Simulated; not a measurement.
Reactions of `CCC[BH][AlH2]`.

Calculated with an electronic-structure code (gas phase, PBE0-D4/def2-TZVP geometries, no zero-point term in ΔE). CCSD(T)/CBS is the MP2 limit (def2-TZVPP, def2-QZVPP) plus CCSD(T) − MP2 in def2-TZVPP, frozen cores. This one scheme is used for every species. Functionals use def2-TZVPP. For Se outer-core shells are correlated without core-valence functions, which leaves a few kJ/mol of doubt a bond. Scalar relativity is left out up to krypton. One conformer a species, not always the lowest. Close contacts that the SMILES don't draw, and that count in the energies: Se···Al 2.75 Å in `[AlH2][BH]C[SeH]`.

```json
{"reaction": "`CCC[BH][AlH2]` + `C[SeH]` → `[AlH2][BH]C[SeH]` + `CCC`", "CCSD(T)/CBS(def2) (kJ/mol)": "-30"}
{"reaction": "`CCC[BH][AlH2]` + H₂O → `O[BH][AlH2]` + `CCC`", "CCSD(T)/CBS(def2) (kJ/mol)": "-129"}
{"reaction": "`CCC[BH][AlH2]` + `COCN` → `CNCOC` + `CC[BH][AlH2]`", "CCSD(T)/CBS(def2) (kJ/mol)": "31"}
{"reaction": "`CCC[BH][AlH2]` + `OBF` → `CCOBF` + `C[BH][AlH2]`", "CCSD(T)/CBS(def2) (kJ/mol)": "39"}
{"reaction": "`CCC[BH][AlH2]` + CH₃NH₂ → `CCCNC` + `[BH2][AlH2]`", "CCSD(T)/CBS(def2) (kJ/mol)": "?"}
{"reaction": "`CCC[BH][AlH2]` + H₂ → `CC[BH][AlH2]` + CH₄", "CCSD(T)/CBS(def2) (kJ/mol)": "-65"}
{"reaction": "`CCC[BH][AlH2]` + H–F → `F[BH][AlH2]` + `CCC`", "CCSD(T)/CBS(def2) (kJ/mol)": "?"}
{"reaction": "`CCC[BH][AlH2]` → `[BH2][Al]([CH3])[CH2]C`", "CCSD(T)/CBS(def2) (kJ/mol)": "?"}
{"reaction": "`CCC[BH][AlH2]` + H₂O → `CCCBO` + `[AlH3]`", "CCSD(T)/CBS(def2) (kJ/mol)": "-171"}
{"reaction": "`CCC[BH][AlH2]` + `C[SeH]` → `C[Se][BH][AlH2]` + `CCC`", "CCSD(T)/CBS(def2) (kJ/mol)": "-117"}
```

Q: Fill in the missing values. (Best estimate.)

A: The calculation gave: `CCC[BH][AlH2]` + CH₃NH₂ → `CCCNC` + `[BH2][AlH2]`: +63.0 kJ/mol; `CCC[BH][AlH2]` + H–F → `F[BH][AlH2]` + `CCC`: -126.8 kJ/mol; `CCC[BH][AlH2]` → `[BH2][Al]([CH3])[CH2]C`: -26.5 kJ/mol.

Largest T1 diagnostic: 0.014, for `O[BH][AlH2]`.

Wall times of runs on species here (2 to 16 atoms): PBE0-D4/def2-TZVPP single point (23 runs), 0.05 to 4.1 s each on 2 to 4 threads; PBE0-D4/def2-TZVP relaxation (23 runs), 0.15 s to 2.3 min each on 2 to 4 threads; CCSD(T)/def2-TZVPP single point (23 runs), 0.1 s to 16 min each on 2 to 4 threads, plus one NVIDIA H100 GPU for one of the runs; PBE0-D4/def2-TZVP vibrational analysis (18 runs), 0.15 s to 3.8 min each on 2 to 4 threads. They ran on various AMD EPYC, Arm Neoverse and Intel Xeon processors (where recorded). Some hosts and some GPUs were shared, and the program was a development build.
